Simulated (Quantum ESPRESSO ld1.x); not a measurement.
Results of a calculation; reference values are marked as such.
Task: The aim is neutral nobelium in [Rn] 5f14 7s2. What will ld1.x (Quantum ESPRESSO 7.5) do with this input?

```
 &input
    zed=102.0,
    iswitch=1,
    rel=1,
    lsd=1,
    dft='PW',
    config='[Rn] 5f14 7s2 7s2',
    verbosity='high',
    prefix='ld1',
    max_out_wfc=37,
    file_charge='ld1.rho',
 /
```

Result: Refused. The program stops in occ_spin with "wrong occupations": a shell may stand twice only as spin up and down (lsd = 1) or as its two j (rel = 2, l > 0), within their capacities.

Output (excerpt):

```
     Program LD1 v.7.5 starts

 %%%%%%%%%%%%%%%%%%%%%%%%%%%%%%%%%%%%%%%%%%%%%%%%%%%%%%%%%%%%%%%%%%%%%%%%%%%%%%
     Error in routine occ_spin (1):
     wrong occupations
 %%%%%%%%%%%%%%%%%%%%%%%%%%%%%%%%%%%%%%%%%%%%%%%%%%%%%%%%%%%%%%%%%%%%%%%%%%%%%%

     stopping ...
```

Run on one thread of a shared host, so times are rough (Intel(R) Xeon(R) Processor @ 2.60GHz): 0.46 s of CPU time, 0.49 s wall.
